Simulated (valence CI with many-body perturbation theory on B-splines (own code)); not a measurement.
## Rg¹⁰⁶⁺: electric-dipole lines

Calculated by configuration interaction combined with many-body perturbation theory (CI+MBPT): three valence electrons over a frozen Dirac-Fock core [He], a basis of 11 s, 11 p, 10 d, 8 f, 5 g, 2 h functions for each j, with the one-electron correlation potential Σ1, the two-electron term Σ2, the three-electron term Σ3, Breit, model QED; selected CI, second order for the rest, scaled by the run's own slope (own B-spline code, finite nucleus).

No measured spectrum was set against this ion. As an estimate, large intervals hold to a few tenths of a per cent, small ones and those within an open d or f shell to about a per cent. The start configuration was taken from a lighter ion of the sequence.

Lines 1 to 50 of 543 in falling wavelength, among levels below 47550 eV, chosen from the strongest by gf and those to the six lowest levels. Wavelengths and rates use the calculated energies. Electric multipoles are in the length gauge, E1 and E2 with the static RPA response of the core. Weak lines are less certain than strong ones. Lines between different terms over intervals too small for the method are left out, as are lines whose strength nearly cancels. The highest levels of a list are the least certain.

Levels are named by their leading jj configuration (3d3/2^4 stands for four electrons in 3d with j = 3/2), which in mixed levels can hold well under half, so a name can repeat and another be missing. Letters in brackets count levels of one name in rising energy.

| λ vac (nm) | Upper | Lower | A (s⁻¹) | S (a.u.) |
| --- | --- | --- | --- | --- |
| 18.73 | (2s 2p1/2 5f7/2) J=9/2 | (2s 2p1/2 5d5/2) J=7/2 | 8.26e+09 | 2.68e-01 |
| 18.37 | (2s^2 5g7/2) J=7/2 | (2s^2 5f5/2) J=5/2 | 6.03e+09 | 1.48e-01 |
| 18.35 | (2s 2p1/2 5g7/2) J=7/2 [a] | (2s 2p1/2 5f5/2) J=5/2 [a] | 6.08e+09 | 1.48e-01 |
| 18.32 | (2p1/2^2 5g7/2) J=7/2 | (2p1/2^2 5f5/2) J=5/2 | 6.11e+09 | 1.48e-01 |
| 18.30 | (2s 2p1/2 5f7/2) J=7/2 [b] | (2s 2p1/2 5d5/2) J=5/2 [b] | 8.42e+09 | 2.04e-01 |
| 18.15 | (2s 2p1/2 5g7/2) J=9/2 | (2s 2p1/2 5f5/2) J=7/2 | 6.26e+09 | 1.85e-01 |
| 17.72 | (2s^2 5f7/2) J=7/2 | (2s^2 5d5/2) J=5/2 | 1.10e+10 | 2.43e-01 |
| 17.69 | (2s 2p1/2 5f7/2) J=7/2 [a] | (2s 2p1/2 5d5/2) J=5/2 [a] | 1.14e+10 | 2.50e-01 |
| 17.58 | (2s 2p1/2 5f7/2) J=5/2 | (2s 2p1/2 5d5/2) J=3/2 | 1.05e+10 | 1.69e-01 |
| 17.49 | (2p1/2^2 5f7/2) J=7/2 | (2p1/2^2 5d5/2) J=5/2 | 1.24e+10 | 2.62e-01 |
| 13.89 | (2s^2 6f5/2) J=5/2 | (2s^2 6d3/2) J=3/2 | 5.57e+10 | 4.42e-01 |
| 13.19 | (2s^2 6d5/2) J=5/2 | (2s^2 6p3/2) J=3/2 | 7.55e+10 | 5.14e-01 |
| 9.021 | (2p1/2^2 4f7/2) J=7/2 | (2p1/2^2 4d5/2) J=5/2 | 2.53e+10 | 7.34e-02 |
| 8.914 | (2s 2p1/2 4f7/2) J=7/2 [b] | (2s 2p1/2 4d5/2) J=5/2 [b] | 2.39e+10 | 6.68e-02 |
| 8.776 | (2s 2p1/2 4f7/2) J=7/2 [a] | (2s 2p1/2 4d5/2) J=5/2 [a] | 2.72e+10 | 7.27e-02 |
| 8.654 | (2s 2p1/2 4f7/2) J=9/2 | (2s 2p1/2 4d5/2) J=7/2 | 2.86e+10 | 9.16e-02 |
| 8.462 | (2s^2 4f7/2) J=7/2 | (2s^2 4d5/2) J=5/2 | 2.64e+10 | 6.31e-02 |
| 8.175 | (2s 2p1/2 5f5/2) J=5/2 [b] | (2s 2p1/2 5d3/2) J=3/2 [b] | 8.29e+10 | 1.34e-01 |
| 8.160 | (2s 2p1/2 5f5/2) J=3/2 | (2s 2p1/2 5d3/2) J=1/2 | 8.42e+10 | 9.03e-02 |
| 8.090 | (2p1/2^2 5f5/2) J=5/2 | (2p1/2^2 5d3/2) J=3/2 | 1.16e+11 | 1.82e-01 |
| 8.011 | (2s 2p1/2 5f5/2) J=5/2 [a] | (2s 2p1/2 5d3/2) J=3/2 [a] | 1.18e+11 | 1.79e-01 |
| 7.992 | (2s 2p1/2 5f5/2) J=7/2 | (2s 2p1/2 5d3/2) J=5/2 | 1.20e+11 | 2.41e-01 |
| 7.989 | (2s^2 5f5/2) J=5/2 | (2s^2 5d3/2) J=3/2 | 1.20e+11 | 1.80e-01 |
| 7.714 | (2p1/2^2 5d5/2) J=5/2 | (2p1/2^2 5p3/2) J=3/2 | 1.73e+11 | 2.35e-01 |
| 7.676 | (2s 2p1/2 5d5/2) J=7/2 | (2s 2p1/2 5p3/2) J=5/2 | 1.75e+11 | 3.12e-01 |
| 7.646 | (2s 2p1/2 5d5/2) J=5/2 [a] | (2s 2p1/2 5p3/2) J=3/2 [a] | 1.76e+11 | 2.34e-01 |
| 7.643 | (2s 2p1/2 5d5/2) J=3/2 | (2s 2p1/2 5p3/2) J=1/2 | 1.32e+11 | 1.17e-01 |
| 7.633 | (2s 2p1/2 5d5/2) J=5/2 [b] | (2s 2p1/2 5p3/2) J=3/2 [b] | 1.50e+11 | 1.97e-01 |
| 7.590 | (2s^2 5d5/2) J=5/2 | (2s^2 5p3/2) J=3/2 | 1.80e+11 | 2.33e-01 |
| 4.206 | (2s 2p1/2 4f5/2) J=5/2 [b] | (2s 2p1/2 4d3/2) J=3/2 [b] | 1.86e+11 | 4.09e-02 |
| 4.203 | (2p1/2^2 4f5/2) J=5/2 | (2p1/2^2 4d3/2) J=3/2 | 2.32e+11 | 5.10e-02 |
| 4.198 | (2s 2p1/2 4f5/2) J=7/2 | (2s 2p1/2 4d3/2) J=5/2 | 1.79e+11 | 5.22e-02 |
| 4.140 | (2s 2p1/2 4f5/2) J=5/2 [a] | (2s 2p1/2 4d3/2) J=3/2 [a] | 2.25e+11 | 4.73e-02 |
| 4.117 | (2s^2 4f5/2) J=5/2 | (2s^2 4d3/2) J=3/2 | 2.30e+11 | 4.75e-02 |
| 4.022 | (2s 2p1/2 4d5/2) J=5/2 [b] | (2s 2p1/2 4p3/2) J=3/2 [b] | 3.18e+11 | 6.12e-02 |
| 4.013 | (2s 2p1/2 4d5/2) J=3/2 | (2s 2p1/2 4p3/2) J=1/2 | 2.84e+11 | 3.63e-02 |
| 4.007 | (2s 2p1/2 4d5/2) J=5/2 [a] | (2s 2p1/2 4p3/2) J=3/2 [a] | 3.50e+11 | 6.67e-02 |
| 3.989 | (2s 2p1/2 4d5/2) J=7/2 | (2s 2p1/2 4p3/2) J=5/2 | 4.21e+11 | 1.06e-01 |
| 3.976 | (2p1/2^2 4d5/2) J=5/2 | (2p1/2^2 4p3/2) J=3/2 | 4.60e+11 | 8.56e-02 |
| 3.932 | (2s^2 4d5/2) J=5/2 | (2s^2 4p3/2) J=3/2 | 3.61e+11 | 6.49e-02 |
| 3.205 | (2s^2 6d3/2) J=3/2 | (2s^2 6p1/2) J=1/2 | 3.93e+12 | 2.55e-01 |
| 3.157 | (2s^2 6p3/2) J=3/2 | (2s^2 6s) J=1/2 | 4.16e+12 | 2.58e-01 |
| 1.871 | (2p1/2^2 2p3/2) J=3/2 | (2s 2p1/2 2p3/2) J=5/2 | 1.36e+11 | 1.76e-03 |
| 1.839 | (2s 2p1/2 5d3/2) J=3/2 [b] | (2s 2p1/2 5p1/2) J=1/2 [b] | 4.78e+12 | 5.87e-02 |
| 1.838 | (2s 2p1/2 5d3/2) J=1/2 | (2s 2p1/2 5p1/2) J=1/2 [b] | 8.23e+12 | 5.04e-02 |
| 1.823 | (2p1/2^2 5d3/2) J=3/2 | (2p1/2^2 5p1/2) J=1/2 | 9.58e+12 | 1.15e-01 |
| 1.821 | (2s 2p1/2 5d3/2) J=3/2 [a] | (2s 2p1/2 5p1/2) J=1/2 [a] | 9.51e+12 | 1.13e-01 |
| 1.821 | (2s^2 5d3/2) J=3/2 | (2s^2 5p1/2) J=1/2 | 9.68e+12 | 1.15e-01 |
| 1.817 | (2s 2p1/2 5d3/2) J=5/2 | (2s 2p1/2 5p1/2) J=3/2 | 9.70e+12 | 1.72e-01 |
| 1.809 | (2s 2p1/2 5p3/2) J=3/2 [b] | (2s 2p1/2 5s) J=1/2 [b] | 5.71e+12 | 6.67e-02 |

Run time: the run behind this took 86 s on one thread of Arm Neoverse V2. The host was shared with other jobs, which can slow a run.
